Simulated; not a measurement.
A set of 12 reactions (β-hydride elimination), with CCSD(T)/CBS values in kJ/mol:

```json
{"reaction": "`C[NH][AlH][SH]` → `[AlH2][SH]` + `C=N`", "ΔE": "215.0"}
{"reaction": "`C[O][Al]([Cl])[O]C` → `C[O][AlH][Cl]` + `C=O`", "ΔE": "232.2"}
{"reaction": "`C[O][AlH][SiH2][SiH3]` → `[AlH2][SiH2][SiH3]` + `C=O`", "ΔE": "249.0"}
{"reaction": "`C[O][SbH][CH](C)C` → `C[CH](C)[SbH2]` + `C=O`", "ΔE": "115.2"}
{"reaction": "`CO[Si](N)([SiH3])Cl` → `N[SiH]([SiH3])Cl` + `C=O`", "ΔE": "219.2"}
{"reaction": "`CO[AsH][SiH3]` → `[SiH3][AsH2]` + `C=O`", "ΔE": "67.1"}
{"reaction": "`CCOB(F)F` → `FBF` + `CC=O`", "ΔE": "213.5"}
{"reaction": "`C[O][Zn][O]C` → `C[O][ZnH]` + `C=O`", "ΔE": "126.8"}
{"reaction": "`C[O][SnH2][SH]` → `[SH][SnH3]` + `C=O`", "ΔE": "129.6"}
{"reaction": "`CCBO[SiH3]` → `BO[SiH3]` + `C=C`", "ΔE": "148.6"}
{"reaction": "`CCOB(C)F` → `CBF` + `CC=O`", "ΔE": "235.2"}
{"reaction": "`CC[O][Al]([Cl])[Cl]` → `[Cl][AlH][Cl]` + `CC=O`", "ΔE": "216.8"}
```

Calculated with an electronic-structure code (gas phase, PBE0-D4/def2-TZVP geometries, no zero-point term in ΔE). CBS: MP2 limit from def2 TZ/QZ plus the TZ coupled-cluster correction, frozen cores. This one scheme is used for every species. DFT in def2-TZVPP. B3LYP here is the variant with VWN-RPA as its local correlation; programs differ in this. Elements past krypton have def2 core potentials. For As, Sb, Sn outer-core shells are correlated without core-valence functions, which leaves a few kJ/mol of doubt a bond. Scalar relativity is left out up to krypton. One conformer a species, not always the lowest.

(1) Give the mean, mean absolute and largest difference (level minus CCSD(T)/CBS, kJ/mol) for: PBE-D4, PBE0-D4, B3LYP-D4, ωB97X-V, ωB97M-V, PBE, B3LYP, HF/def2-TZVPP, SCS-MP2/def2-TZVPP, CCSD(T)/def2-TZVPP, SCS-MP2/def2-QZVPP, HF/CBS(def2), MP2/CBS(def2), CCSD/CBS(def2). (Estimate.)

The largest T1 diagnostic in the set is 0.017, for `C[O][ZnH]` (customary mark 0.02).

CCSD(T)/CBS is a level of theory with its own doubt, and the functionals carry their triple-zeta basis error, so these figures describe this set and don't rank the functionals.

Answers

(1) The program gave:
| level | mean | mean absolute | largest |
| --- | --- | --- | --- |
| PBE-D4 | -5.6 | 8.2 | -15.6 |
| PBE0-D4 | 5.7 | 6.1 | 21.2 |
| B3LYP-D4 | -8.1 | 8.1 | -15.4 |
| ωB97X-V | 1.2 | 3.2 | 12.6 |
| ωB97M-V | -1.9 | 3.7 | -11.4 |
| PBE | -13.6 | 14.3 | -25.2 |
| B3LYP | -20.8 | 20.8 | -25.5 |
| HF/def2-TZVPP | -27.2 | 27.2 | -38.3 |
| SCS-MP2/def2-TZVPP | -8.2 | 8.2 | -13.1 |
| CCSD(T)/def2-TZVPP | -6.6 | 6.6 | -13.3 |
| SCS-MP2/def2-QZVPP | -4.4 | 4.4 | -7.8 |
| HF/CBS(def2) | -26.3 | 26.3 | -35.5 |
| MP2/CBS(def2) | 9.8 | 9.8 | 15.4 |
| CCSD/CBS(def2) | -0.1 | 1.0 | -2.3 |

Wall-clock times of runs on species here (4 to 17 atoms): PBE-D4/def2-TZVPP single point (28 runs), 0.4 to 7.5 s each on 2 to 4 threads, plus one NVIDIA H100 GPU for 4 of the runs; wB97X-V/def2-TZVPP single point (28 runs), 0.95 to 22 s each on 2 to 4 threads, plus one NVIDIA H100 GPU for 4 of the runs; MP2/def2-QZVPP single point (18 runs), 3.6 to 47 s each on 2 to 4 threads, plus one NVIDIA H100 GPU for 6 of the runs; PBE0-D4/def2-TZVP vibrational analysis (22 runs), 4 s to 13 min each on 2 to 4 threads. They ran on various AMD EPYC, Arm Neoverse and Intel Xeon processors (where recorded). Some hosts and some GPUs were shared, and the program was a development build.
